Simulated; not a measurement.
Values are calculated unless marked as measured or tabulated.
Species: Rf III. Configuration: [Hg] 5f14 6p5.5 7s2 6f0.5 (fractional occupations, a model configuration). Level of theory: Dirac Kohn-Sham, BLYP, spin-unpolarised, spherical densities, finite nucleus; open shells fill j = l - 1/2 first; Fermi nuclear charge, rms radius 5.95 fm (estimated from 0.836 A^(1/3) + 0.57 fm) (a radial shooting solver on a logarithmic mesh with Libxc functionals).

Normalised radial functions P(r) = r R(r) (large component), r in bohr:

r           6d3/2    6d5/2
0.001833   0.0002   0.0000
0.002565   0.0004   0.0001
0.003589   0.0007   0.0003
0.004983   0.0015   0.0007
0.006973   0.0033   0.0018
0.009757   0.0071   0.0044
0.01365    0.0149   0.0103
0.01911    0.0304   0.0227
0.02652    0.0573   0.0458
0.03711    0.0996   0.0844
0.05193    0.1485   0.1331
0.07267    0.1701   0.1629
0.1009     0.1101   0.1204
0.1412    -0.0573  -0.0298
0.1975    -0.2201  -0.1988
0.2764    -0.1582  -0.1732
0.3868     0.1546   0.1112
0.537      0.3535   0.3356
0.7514     0.1156   0.1604
1.052     -0.3881  -0.3113
1.471     -0.7351  -0.6842
2.043     -0.7348  -0.7355
2.858     -0.4825  -0.5173
4         -0.2003  -0.2319
5.597     -0.0459  -0.0584
7.832     -0.0047  -0.0067
10.87     -0.0002  -0.0003
15.21     0.0000  0.0000

6d3/2 (empty): eigenvalue -21.859 eV, 3 radial nodes at r = 0.128, 0.333, 0.816 bohr, <r> = 2.09 bohr, 90 % of the charge inside 3.12 bohr. 6d5/2 (empty): eigenvalue -20.374 eV, 3 radial nodes at r = 0.134, 0.346, 0.851 bohr, <r> = 2.20 bohr, 90 % of the charge inside 3.29 bohr.

Timing: the calculation behind this took 0.23 s (wall time) on one thread of Arm Neoverse V2. The host was shared with other jobs.
